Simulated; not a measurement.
Results at the PBE0-D4/def2-TZVP geometry: HOMO energy (PBE0/def2-TZVPP) -7.99 eV; HOMO energy (B3LYP/def2-TZVPP) -7.74 eV; LUMO energy (ωB97M-V/def2-TZVPP) 2.85 eV.

Each molecule was computed in one conformer, which needn't be the lowest.

(1) Which molecule gave them?
A. `c1ccc2c(c1)CCCO2`
B. `OCCCO`
C. `Br/C=C\Br`
D. `COC(OC)(OC)OC`

Results:

(1) D. The others give `Br/C=C\Br`: -7.28, -7.05, 1.49; `OCCCO`: -7.56, -7.33, 2.24; `c1ccc2c(c1)CCCO2`: -6.22, -6.02, 1.83.

B3LYP here is the variant with VWN-RPA as its local correlation; programs differ in this.

Wall-clock times of runs on species here: PBE0-D4/def2-TZVP vibrational analysis (2 runs), 1.9 to 2.9 min each. They ran on 2 to 4 threads of AMD EPYC 7R13 or Arm Neoverse V1. Shared hosts; development build.
